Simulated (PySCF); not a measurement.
One reagent, a row of partners

Four-centre ligand exchange: SiH₃F ([F][SiH3]) meets different reagents, and the same bond of it breaks. Each row is one chosen step, not always the lowest open to these reactants.

Gas-phase electronic energies, without zero-point energy, by CCSD(T) at an estimated basis limit (MP2 extrapolated from triple and quadruple zeta, plus CCSD(T) − MP2 in triple zeta); PySCF 2.14 with density fitting (its default auxiliary sets; JK sets also for MP2 and CCSD(T)), def2-TZVPP and QZVPP, frozen cores, on PBE0-D4/def2-TZVP structures. Extrapolation: Hartree–Fock as exp(−7.88 √X), correlation as X^−2.97. All energies, in eV, count from the separated reactants, without counterpoise correction; the start and end structures are the complexes reached by relaxing down from the saddle, and deeper ones may exist. Brackets give SMILES, or, where every atom is bracketed, only which atoms are joined. Steps whose reference was doubtful or whose search ended elsewhere are left out.

| reactants | products | broken | formed | start structure | saddle | end structure | saddle by PBE-D4/TZ |
| --- | --- | --- | --- | --- | --- | --- | --- |
| SiH₃F ([F][SiH3]) + CH₄O ([CH3][OH]) | CH₆OSi ([CH3][O][SiH3]) + HF | F–Si, H–O | F–H, O–Si | -0.169 | 1.024 | 0.008 | 0.756 |
| CH₅N ([CH3][NH2]) + SiH₃F ([F][SiH3]) | CH₇NSi ([CH3][NH][SiH3]) + HF | F–Si, H–N | F–H, N–Si | -0.202 | 1.045 | 0.381 | 0.723 |
| SiH₃F ([F][SiH3]) + NH₃ | SiNH₅ ([NH2][SiH3]) + HF | F–Si, H–N | F–H, N–Si | -0.137 | ? | 0.445 | 0.869 |
| SiH₃F ([F][SiH3]) + H₂S | SiH₄S ([SiH3][SH]) + HF | F–Si, H–S | F–H, S–Si | -0.087 | 1.879 | 0.512 | 1.329 |

Question: What is the height of the saddle for SiH₃F ([F][SiH3]) + NH₃? (Judge from chemistry; the value comes from the calculation.)

Answer: The calculation gives: 1.223 eV relative to the separated reactants, between the members at 1.045 and 1.879; above its start structure the barrier is 1.223 − (-0.137) ≈ 1.361 eV.

Question: How do the PBE-D4 saddles lie against the coupled-cluster estimate?

Answer: All lower, by 0.268 to 0.549 eV.

T1 diagnostic: at most 0.013.

For scale, one of the runs: CCSD(T)/def2-TZVPP, 247 basis functions, launched by `OMP_NUM_THREADS=4 python run.py`. Time: 20 min of wall clock on 4 CPU threads of an Arm Neoverse V1; the host was shared. Peak host memory: 5.4 GiB.
